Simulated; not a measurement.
Cartesian coordinates (Å):
```xyz
77

Si     0.3441     0.2763    -0.1291
Si    -1.0323    -1.0766     1.2175
Si    -0.9953     1.6433    -1.4896
Si     1.7096    -1.0697    -1.4869
Si     1.7149     1.6283     1.2181
Si    -2.3842    -2.4658    -0.1277
Si    -2.3571     0.2723    -2.8364
Si    -2.3485     0.3285     2.5795
Si    -2.3335     3.0214    -0.1280
Si     0.3632    -2.4148    -2.8686
Si     0.3352    -2.4258     2.5784
Si     0.3783     2.9929    -2.8448
Si     0.3804     3.0154     2.5717
Si     3.0528    -2.4394    -0.1221
Si     3.0782     0.2848    -2.8411
Si     3.0623     0.2620     2.5816
Si     3.0841     2.9792    -0.1400
Si    -3.7337    -1.0745    -1.4713
Si    -3.7219     1.6756     1.2192
Si    -0.9975    -3.7713    -1.5171
Si    -0.9967    -1.0563    -4.2291
Si    -0.9810     1.6756     3.9459
Si    -0.9657     4.3926     1.2145
Si     1.6815    -3.8066     1.2223
Si     1.6917    -1.0768     3.9542
Si     1.7287     1.6385    -4.2201
Si     1.7395     4.3623    -1.4938
Si     4.4360    -1.0932     1.2293
Si     4.4630     1.6237    -1.4852
Si    -5.0869     0.3885    -0.2076
Si     0.3289    -5.1613    -0.1516
Si     0.3580     0.3037    -5.5952
Si     0.3479     0.2963     5.3187
Si     0.3964     5.7510    -0.1454
Si     5.8157     0.2549    -0.1249
H     -3.2286     1.1655    -3.6910
H     -3.2077    -0.5251     3.4845
H     -3.1903     3.8860    -1.0255
H      1.2654    -3.2681    -3.7312
H     -0.5558    -3.2888     3.4452
H     -0.5134     3.8587    -3.7063
H      1.2921     3.8695     3.4235
H      3.9088    -3.3091    -1.0153
H      3.9310    -0.6224    -3.6993
H      3.9241     1.1543     3.4465
H      3.9412     3.8354     0.7652
H     -4.6079    -1.9314    -2.3618
H     -4.5725     2.5661     2.0970
H     -1.8857    -4.6265    -2.3957
H     -1.8780    -1.9399    -5.0835
H     -1.8633     2.5617     4.7967
H     -1.8453     5.2487     2.0980
H      2.5579    -4.6645     2.1074
H      2.5667    -1.9650     4.8103
H      2.6168     2.5234    -5.0659
H      2.6310     5.1993    -2.3836
H      5.2823    -1.9809     2.1141
H      5.3249     2.5034    -2.3628
H     -5.8156     1.3211    -1.1461
H     -6.1235    -0.3673     0.5870
H      1.1955    -6.0617    -0.9980
H     -0.5550    -6.0367     0.7052
H      1.2108    -0.5613    -6.4914
H     -0.5022     1.1856    -6.4674
H      1.2208     1.1431     6.2129
H     -0.5378    -0.5576     6.1937
H      1.2682     6.6320     0.7161
H     -0.4622     6.6374    -1.0146
H      6.7047     1.1126     0.7428
H      6.6953    -0.6170    -0.9878
C     -3.4042    -3.6947     0.9352
C     -4.4921    -3.0793     1.8194
H     -2.6664    -4.2623     1.5452
H     -3.8389    -4.4299     0.2222
H     -5.0231    -3.8578     2.4056
H     -4.0708    -2.3502     2.5414
H     -5.2524    -2.5406     1.2170
```
Charge 0, multiplicity 1.

Question: What HOMO–LUMO gap, dipole moment, total energy, LUMO and HOMO does PBE0-D3(BJ)/def2-SVP // PBE-D3(BJ)/def2-SVP give?

Answer: 
```yaml
HOMO–LUMO gap: 5.20 eV
dipole_moment: 1.13 D
total_energy: -10225.9026 Ha
LUMO: -1.77 eV
HOMO: -6.97 eV
```
